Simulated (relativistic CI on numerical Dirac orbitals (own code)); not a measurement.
Lv XCV: q coefficients and field-shift factors

Computed by Dirac-Coulomb-Breit CI, orbitals from a KLI potential per configuration, derivatives by finite differences, unscaled Slater integrals, QED left out (own radial code, finite nucleus).

Configuration list (outside the closed core [Ne] 3s2): 3p6 3d4, 3p5 3d5, 3p4 3d6, 3p6 3d3 4p, 3p6 3d2 4s2, 3p6 3d2 4s 4p. Levels of other configurations are missing.

With x = (α/α₀)² − 1 an excitation energy changes as ω = ω₀ + qx; K = 2q/ω₀ is the relative enhancement. Terms are leading LS components, so labels can repeat. The field-shift factor is F = δν/δ⟨r²⟩ for the transition from the lowest level.

Lowest level 3p6 3d4 3P_0.

| Level | ω₀ (cm⁻¹) | q (cm⁻¹) | K | F (GHz/fm²) |
| --- | --- | --- | --- | --- |
| 3p6 3d4 3P_1 | 4636562 | 5.003e+06 | 2.16 | 1790 |
| 3p6 3d4 1G_4 | 4763263 | 4.936e+06 | 2.07 | 1800 |
| 3p6 3d4 1D_2 | 4862487 | 4.985e+06 | 2.05 | 1810 |
| 3p6 3d4 3F_3 | 4901494 | 4.982e+06 | 2.03 | 1810 |
| 3p5 3d5 3F°_4 | 9257107 | 5.564e+06 | 1.2 | 3290 |
| 3p5 3d5 3P°_2 | 9351618 | 5.588e+06 | 1.2 | 3290 |
| 3p6 3d4 5D_2 | 9379126 | 1.001e+07 | 2.13 | 3590 |
| 3p6 3d4 5D_0 | 9405195 | 1.003e+07 | 2.13 | 3610 |
| 3p6 3d4 3H_4 | 9407905 | 9.967e+06 | 2.12 | 3590 |
| 3p6 3d4 3H_5 | 9457981 | 9.93e+06 | 2.1 | 3590 |
| 3p6 3d4 5D_3 | 9459471 | 9.996e+06 | 2.11 | 3600 |
| 3p6 3d4 1I_6 | 9470732 | 9.885e+06 | 2.09 | 3590 |
| 3p5 3d5 3D°_3 | 9497004 | 5.599e+06 | 1.18 | 3310 |

At this charge energies of transitions that change n are usually good to better than 1 %, and those within a shell (Δn = 0) to a few per cent.
